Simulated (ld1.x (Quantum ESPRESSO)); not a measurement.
**Transferability test, TM potential for berkelium**

Bk, norm-conserving Troullier–Martins (Kleinman–Bylander form), made with ld1.x (Quantum ESPRESSO) 7.5 (LDA (PZ), scalar-relativistic). Core [Xe] 4f14 5d10 5f8, reference 6s2 6p6 6d1 7s0 7p0 (charge +2). Waves: 6p (bound): rc 2.65 bohr; 6d (bound): rc 2.65 bohr; 6s (bound): rc 2.25 bohr. Local part: the s channel. Core correction: Bessel-smoothed model core inside 1.40 bohr.

Energies are relative to the spin-unpolarised reference configuration 6s2 6p6 6d1 7s0 7p0; without spin polarisation the order of configurations can differ from experiment. Not all tests gave a result: 1 of 9 tests not solved or not reliable. Left out of the table: 6s2 6p6 6d2 7s1 7p0 (pseudo-atom not self-consistent, printed error -947 eV).

```tsv
valence configuration	charge	ΔE all-electron (eV)	error AE − PS (meV)
6s2 6p6 6d1 7s2 7p0	0	-20.839	+4329
6s2 6p6 6d1 7s1 7p0	+1	-13.338	+2776
6s2 6p6 6d0 7s0 7p0	+3	19.083	-97
6s2 6p6 6d1 7s0 7p2	0	-13.015	+334
6s2 6p6 6d0 7s2 7p1	0	-19.468	+5213
6s2 6p6 6d1 7s1 7p1	0	-17.083	+2625
```

These tests converged, but a pseudo level misses the all-electron one widely, so the file describes the atom poorly there or has found another state: 6s2 6p6 6d1 7s2 7p0: 6p by 2.2 eV (a node warning on the way); 6s2 6p6 6d1 7s1 7p0: 7s by 2.0 eV; 6s2 6p6 6d0 7s0 7p0: empty 7s by 4.9 eV; 6s2 6p6 6d1 7s0 7p2: empty 7s by 2.0 eV; 6s2 6p6 6d0 7s2 7p1: 6p by 2.6 eV; 6s2 6p6 6d1 7s1 7p1: 7s by 1.9 eV.

Timing: the run behind this took 4 s (wall time) on one thread (processor not recorded).
